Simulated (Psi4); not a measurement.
H3O (SMILES [OH3+]), charge +1, singlet, geometry from GFN2-xTB.

Input for Psi4:
```
memory 2 GB

molecule mol {
1 1
O     0.070940    0.002888    0.031336
H    -0.025127    0.805022   -0.529842
H     0.027376   -0.824717   -0.498515
H    -0.569771   -0.003407    0.777672
}

set {
  basis def2-svpd
  reference rks
}

energy('pbe')
print_variables()
```

Problem. Give the number of basis functions at the level Psi4 with PBE/def2-SVPD.

Solution. 47

Problem. What is the nuclear repulsion energy at this geometry, which is the same for any functional and all-electron basis?

Solution. 13.8848 Eh
